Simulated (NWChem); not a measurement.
```json
[
 {"": "A", "SMILES": "ClB(Cl)[SeH]", "formula": "BHSeCl2", "geometry optimised at": "PBE0/def2-SVP"},
 {"": "B", "SMILES": "[Cl][In]([Cl])[SeH]", "formula": "InHSeCl2", "geometry optimised at": "PBE0/def2-SVP"},
 {"": "C", "SMILES": "[CH3][Ge][F]", "formula": "CH3FGe, singlet", "geometry optimised at": "PBE0/def2-SVP"},
 {"": "D", "SMILES": "[CH3][Ge][Cl]", "formula": "CH3ClGe, singlet", "geometry optimised at": "PBE0/def2-SVP"}
]
```

**Question.** Rank by static isotropic polarisability, lowest first, as NWChem gives it at B3LYP/def2-SVPD; def2 core potentials past Kr. Flexible species stand in one conformer each, which need not be the lowest.

**Answer.** C (46.4 bohr³), D (62.0 bohr³), A (71.0 bohr³), B (97.1 bohr³)
